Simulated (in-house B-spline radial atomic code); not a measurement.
Radial electron density of Md+, [Xe] 4f14 5d9 5f13 6s2 6p6 7s1 9p1. Method: Dirac-Hartree-Fock, average of configuration, Fermi nucleus of rms radius 5.89206 fm. Calculated with a B-spline radial code for spherical atoms.

Columns: r (bohr), 4πr²n(r) (electrons per bohr), bar.

```
0.000198    4.449 #
0.000259    6.608 #
0.000338     9.62 ##
0.000441    13.81 ###
0.000576    19.59 ####
0.000753    27.47 ######
0.000983     37.9 #########
 0.00128    51.29 ############
 0.00168    68.61 ###############
 0.00219     88.8 ####################
 0.00286    111.5 #########################
 0.00374    134.4 ##############################
 0.00488    153.6 ##################################
 0.00638      165 #####################################
 0.00833      165 #####################################
  0.0109    155.2 ###################################
  0.0142    144.7 ################################
  0.0186    147.2 #################################
  0.0243    169.3 ######################################
  0.0317    195.1 ############################################
  0.0414    196.2 ############################################
  0.0541    171.5 ######################################
  0.0706    165.6 #####################################
  0.0922    192.9 ###########################################
    0.12    188.3 ##########################################
   0.157      140 ###############################
   0.206    136.5 ###############################
   0.268      147 #################################
   0.351    96.31 ######################
   0.458    55.93 #############
   0.598    52.26 ############
   0.781    41.06 #########
    1.02    25.88 ######
    1.33    15.21 ###
    1.74    6.949 ##
    2.27    2.347 #
    2.97   0.7909 
    3.88   0.3078 
    5.07  0.07332 
    6.62  0.04087 
    8.65  0.03297 
    11.3 0.006241 
    14.8  0.09032 
    19.3  0.07198 
    25.2  0.01056 
    32.9 0.0002601 
      43 7.217e-07 
    56.1 1.384e-10
```

On this grid the curve has 5 maxima, near 0.00833, 0.0414, 0.0922, 0.268, 14.8 bohr.

The 5f7/2 radial function P(r) = rR(r), positive near the nucleus, with its small component Q(r) (sign convention: Q ≈ (P' + κP/r)/2c):

```csv
r (bohr),P,Q
0.0186,0.002015,-0.0001751
0.0317,0.01216,-0.001021
0.0541,0.06083,-0.004874
0.0922,0.2233,-0.01689
0.157,0.5023,-0.03611
0.268,0.4393,-0.03613
0.458,-0.4336,-0.001766
0.781,-1.073,0.01948
1.33,-0.714,0.01081
2.27,-0.2219,0.002461
3.88,-0.02764,0.0002362
```

Cost: the run behind this took 4.2 s of wall time on one thread (processor not recorded).
